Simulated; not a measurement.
## Nudged elastic band run: ClH₅Sn

Input file:

```yaml
crystal:
  periodic: [false, false, false]
  atoms:
    - { symbol: Sn, position_ang: [0.294298, 0.0, -0.33462] }
    - { symbol: H, position_ang: [-0.542594, 0.0, 1.186035] }
    - { symbol: H, position_ang: [1.980732, 0.0, -0.006881] }
    - { symbol: H, position_ang: [-0.164473, 1.415213, -1.193366] }
    - { symbol: H, position_ang: [-0.164473, -1.415213, -1.193366] }
    - { symbol: Cl, position_ang: [-3.058899, 0.0, 2.777949] }
    - { symbol: H, position_ang: [-1.950291, 0.0, 2.062149] }
basis:
  gaussian: { orbitals: def2-mTZVP }
hamiltonian:
  xc: pbe
  dispersion: d4
neb:
  order_check: false
  images: 5
  f_tol: 0.05
  max_iterations: 60
  final_atoms:
    - { symbol: Sn, position_ang: [-0.32813493, 3.07e-06, -0.75642436] }
    - { symbol: H, position_ang: [-0.26661515, -9.45e-06, 3.55039443] }
    - { symbol: H, position_ang: [0.88140848, 3.34e-06, 0.46319085] }
    - { symbol: H, position_ang: [-0.32595926, 1.43243539, -1.7052754] }
    - { symbol: H, position_ang: [-0.3259616, -1.43243361, -1.70527009] }
    - { symbol: Cl, position_ang: [-2.40572931, 5.94e-06, 0.39431313] }
    - { symbol: H, position_ang: [-0.83470822, -4.67e-06, 3.05697144] }
  initial_path:
    images:
      - { positions_ang: [[0.294298, 0.0, -0.33462], [-0.542594, 0.0, 1.186035], [1.980732, 0.0, -0.006881], [-0.164473, 1.415213, -1.193366], [-0.164473, -1.415213, -1.193366], [-3.058899, 0.0, 2.777949], [-1.950291, 0.0, 2.062149]] }
      - { positions_ang: [[0.20681846, 0.0, -0.2106153], [-0.40010675, 0.0, 1.49809622], [1.89027001, 0.0, -0.14631138], [-0.35793586, 1.416742, -0.99497978], [-0.35793586, -1.416742, -0.99497978], [-2.90378938, 0.0, 2.08826869], [-1.68302062, 0.0, 2.05842131]] }
      - { positions_ang: [[0.11933892, 0.0, -0.08661059], [-0.25761951, 0.0, 1.81015745], [1.79980802, 0.0, -0.28574176], [-0.55139871, 1.418271, -0.79659355], [-0.55139871, -1.418271, -0.79659355], [-2.74867976, 0.0, 1.39858839], [-1.41575024, 0.0, 2.05469362]] }
      - { positions_ang: [[0.03185937, 0.0, 0.03739411], [-0.11513226, 0.0, 2.12221867], [1.70934602, 0.0, -0.42517215], [-0.74486157, 1.4198, -0.59820733], [-0.74486157, -1.4198, -0.59820733], [-2.59357014, 0.0, 0.70890808], [-1.14847986, 0.0, 2.05096594]] }
      - { positions_ang: [[-0.08813873, 1.02e-06, -0.22721205], [-0.16562656, -3.15e-06, 2.59827726], [1.43336684, 1.11e-06, -0.12905115], [-0.60522747, 1.4240118, -0.96723002], [-0.60522825, -1.4240112, -0.96722825], [-2.53095653, 1.98e-06, 0.6040431], [-1.04388931, -1.56e-06, 2.3863011]] }
      - { positions_ang: [[-0.20813683, 2.05e-06, -0.4918182], [-0.21612086, -6.3e-06, 3.07433584], [1.15738766, 2.23e-06, 0.16706985], [-0.46559337, 1.42822359, -1.33625271], [-0.46559492, -1.42822241, -1.33624917], [-2.46834292, 3.96e-06, 0.49917811], [-0.93929877, -3.11e-06, 2.72163627]] }
      - { positions_ang: [[-0.32813493, 3.07e-06, -0.75642436], [-0.26661515, -9.45e-06, 3.55039443], [0.88140848, 3.34e-06, 0.46319085], [-0.32595926, 1.43243539, -1.7052754], [-0.3259616, -1.43243361, -1.70527009], [-2.40572931, 5.94e-06, 0.39431313], [-0.83470822, -4.67e-06, 3.05697144]] }
```

Launched with:

```bash
$ dft run input.yaml --threads 1 --pin off --max-ram 2048MiB --backend cpu --events-out ev --progress --plain --runs-dir out
```

Output, in part (warnings, iteration lines, the closing report on the highest movable image, with atoms numbered from 0):

```
NEB end point (image 0): max|allowed force component| = 1.132e-2 eV/Å (the criterion of neb.relax_end_points is 1.000e-2)
NEB end point (image 6): max|allowed force component| = 2.490e-2 eV/Å (the criterion of neb.relax_end_points is 1.000e-2)
NEB iter   1: max|band force component| = 5.106e0 eV/Å  barrier→ = 2.0620 eV  barrier← = 2.8240 eV  Δτ_max = 0.2000 Å  (174 SCF iters)
NEB iter   2: max|band force component| = 1.598e0 eV/Å  barrier→ = 1.5617 eV  barrier← = 2.3238 eV  Δτ_max = 0.2000 Å  (153 SCF iters)
NEB iter   3: max|band force component| = 1.931e0 eV/Å  barrier→ = 1.1986 eV  barrier← = 1.9606 eV  Δτ_max = 0.1015 Å  (133 SCF iters)
NEB iter   4: max|band force component| = 9.708e-1 eV/Å  barrier→ = 1.1148 eV  barrier← = 1.8769 eV  Δτ_max = 0.0502 Å  (131 SCF iters)
NEB iter   5: max|band force component| = 2.380e-1 eV/Å  barrier→ = 1.0868 eV  barrier← = 1.8488 eV  CI = image 3  Δτ_max = 0.1010 Å  (136 SCF iters)
NEB iter   6: max|band force component| = 1.731e-1 eV/Å  barrier→ = 1.0554 eV  barrier← = 1.8174 eV  CI = image 3  Δτ_max = 0.0984 Å  (134 SCF iters)
NEB iter   7: max|band force component| = 5.120e-1 eV/Å  barrier→ = 1.0481 eV  barrier← = 1.8102 eV  CI = image 3  Δτ_max = 0.0504 Å  (137 SCF iters)
NEB iter   8: max|band force component| = 4.861e-2 eV/Å  barrier→ = 1.0464 eV  barrier← = 1.8085 eV  CI = image 3  Δτ_max = 0.0000 Å  (258 SCF iters)
Total energy: -18428.19114219 eV, -677.2235333989 hartree
Atom 0 at    -0.134266     0.000000    -0.138081 Å, force     0.038548    -0.000000     0.005285 eV/Å
Atom 1 at    -0.122531    -0.000000     1.890719 Å, force    -0.045972     0.000000     0.011513 eV/Å
Atom 2 at     1.594687     0.000000     0.073577 Å, force    -0.020233    -0.000000    -0.005982 eV/Å
Atom 3 at    -0.626271     1.494021    -0.807329 Å, force    -0.006178     0.001055    -0.004406 eV/Å
Atom 4 at    -0.626271    -1.494021    -0.807329 Å, force    -0.006178    -0.001055    -0.004406 eV/Å
Atom 5 at    -2.642649     0.000000     1.206369 Å, force     0.000641     0.000000     0.003088 eV/Å
Atom 6 at    -1.048398    -0.000000     1.879974 Å, force     0.039372    -0.000000    -0.005093 eV/Å
Dipole moment:     0.725979    -0.000000    -0.353019 e Å
```

The run converged. A vibrational analysis at the climbing image gives one clearly imaginary mode, 911i cm⁻¹: a first-order saddle point. The orbitals stay closed-shell, which can raise the energy where a bond breaks towards radicals; this wasn't checked here.

Final band (atoms are numbered from 1 in the order of the input):

| image | path coordinate (Å) | energy (eV) | Sn1–H2 (Å) | Cl6–H7 (Å) | Sn1–Cl6 (Å) |
| --- | --- | --- | --- | --- | --- |
| 0 | 0.00 | 0.00 | 1.74 | 1.32 | 4.58 |
| 1 | 0.93 | 0.01 | 1.74 | 1.32 | 4.22 |
| 2 | 1.86 | 0.11 | 1.76 | 1.33 | 3.47 |
| 3 | 2.79 | 1.05 | 2.03 | 1.73 | 2.85 |
| 4 | 3.76 | -0.10 | 2.64 | 2.23 | 2.45 |
| 5 | 4.72 | -0.69 | 3.38 | 2.64 | 2.38 |
| 6 | 5.68 | -0.76 | 4.31 | 3.09 | 2.37 |

Time of the run: 89 s on 1 thread of Arm Neoverse V1, on a shared host, peak memory 0.12 GiB.
